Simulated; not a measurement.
`[BH2][Ga]([BH2])[F]` + `NC[TeH]` → `BNC[TeH]` + `[BH2][GaH][F]`  (cleavage of the B–Ga bond)

Computed with an electronic-structure code on PBE0-D4/def2-TZVP structures; ΔE is electronic, products minus reactants. CCSD(T)/CBS adds triple-zeta CCSD(T) − MP2 to the extrapolated MP2 energy (def2 sets, frozen cores). Functionals use def2-TZVPP. B3LYP here is the variant with VWN-RPA as its local correlation; programs differ in this. def2 core potentials past Kr. For Ga, Te outer-core shells are correlated without core-valence functions, which leaves a few kJ/mol of doubt a bond. Scalar relativity is left out up to krypton. Each species was taken in one conformer, which may not be the lowest.

```
             level  ΔE (kcal/mol)  difference from CCSD(T)/CBS
            PBE-D4          -42.8                         -1.2
         r2SCAN-D4          -43.4                         -1.8
           PBE0-D4          -42.4                         -0.8
          B3LYP-D4          -43.4                         -1.8
           ωB97X-V          -41.9                         -0.3
           ωB97M-V          -43.1                         -1.5
               PBE          -42.4                         -0.8
            r2SCAN          -43.3                         -1.7
              PBE0          -42.1                         -0.5
             B3LYP          -42.9                         -1.3
     HF/def2-TZVPP          -40.9                          0.7
SCS-MP2/def2-TZVPP          -43.1                         -1.5
   CCSD/def2-TZVPP          -41.7                         -0.1
     HF/def2-QZVPP          -41.1                          0.5
SCS-MP2/def2-QZVPP          -42.8                         -1.2
    CCSD/CBS(def2)          -40.8                          0.8
       CCSD(T)/CBS          -41.6                            0
```

Largest T1 diagnostic among the species: 0.014.

In def2-TZVPP, CCSD(T) changes the Hartree–Fock value by −1.5 kcal/mol (the triples alone add −0.7 kcal/mol) and MP2 changes it by −3.1 kcal/mol.

CCSD(T)/CBS has its own doubt, a few kJ/mol and more with outer-core shells, so smaller differences from it don't rank the levels.

Wall times of runs on species here (6 to 10 atoms): PBE-D4/def2-TZVPP single point (4 runs), 1.4 to 4.3 s each; B3LYP-D4/def2-TZVPP single point (4 runs), 2.3 to 8 s each; wB97X-V/def2-TZVPP single point (4 runs), 4.6 to 13 s each; wB97M-V/def2-TZVPP single point (4 runs), 6.5 to 17 s each; PBE0-D4/def2-TZVP relaxation (4 runs), 11 to 34 s each; CCSD(T)/def2-TZVPP single point (4 runs), 24 s to 2.5 min each. They ran on 2 to 4 threads of various Arm Neoverse and Intel Xeon processors. The hosts were shared, so the times are rough. The program was a development build.
